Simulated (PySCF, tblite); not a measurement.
Isomers of C6H12F (doublet state). Computed with GFN2-xTB (tblite): harmonic, unscaled wavenumbers at the GFN2-xTB geometry, gas phase. Against measured fundamentals such values can be off by several per cent, at times by over 20. One conformer each. Open shells enter through the occupations alone, without spin polarisation, and single modes of such species can be off by tens of per cent.

Electronic energies: B3LYP/pcH-1 single points on the GFN2-xTB geometries (PySCF, gas phase).

```json
{"SMILES": "[CH2][C@H](CC)CCF", "electronic energy, lowest = 0 (kJ/mol)": "26.3"}
{"SMILES": "[CH2][C@](C)(F)C(C)C", "electronic energy, lowest = 0 (kJ/mol)": "0.0"}
{"SMILES": "CC[C@@H](C)C[CH]F", "electronic energy, lowest = 0 (kJ/mol)": "10.5"}
```

Question: How do GFN2-xTB zero-point energies change the relative energies?

Answer: 
```csv
SMILES,ZPE (kJ/mol),of it from modes above 1550 cm⁻¹,electronic (kJ/mol),"with ZPE, lowest = 0 (kJ/mol)",lowest mode (cm⁻¹),rings
[CH2][C@](C)(F)C(C)C,426.8,219.4,0.0,0.0,69,0
CC[C@@H](C)C[CH]F,432.7,216.3,10.5,16.5,39,0
[CH2][C@H](CC)CCF,429.5,216.4,26.3,29.0,66,0
```

The zero-point energies span 5.9 kJ/mol, from `[CH2][C@](C)(F)C(C)C` to `CC[C@@H](C)C[CH]F`. The order is unchanged.

Question: And how do the electronic energies of GFN2-xTB itself compare?

Answer: `[CH2][C@](C)(F)C(C)C` 7.5; `CC[C@@H](C)C[CH]F` 0.0; `[CH2][C@H](CC)CCF` 23.2 kJ/mol, lowest = 0. Against the energies above, taken from the same isomer `[CH2][C@](C)(F)C(C)C`, the largest difference is 18.0 kJ/mol.

Question: What do entropy and thermal enthalpy add at 298.15 K and 1 bar (rigid rotor, harmonic oscillator, one conformer each)?

Answer: 
```
              SMILES  point group  symmetry number  S (J/(mol K))  H − H(0) (kJ/mol)  ZPE + H − H(0) − TS (kJ/mol)
[CH2][C@](C)(F)C(C)C           C1                1          390.3              27.57                         338.0
   CC[C@@H](C)C[CH]F           C1                1          403.4              27.12                         339.6
   [CH2][C@H](CC)CCF           C1                1          402.4              27.51                         337.0
```

S holds R ln(2S + 1) for the spin.

Wall times with 19 atoms in the input: PySCF (3 runs), 79 to 88 s each. They ran on one thread of Arm Neoverse V1 or Arm Neoverse V2. The times give a sense of scale. The hosts were shared with other jobs.
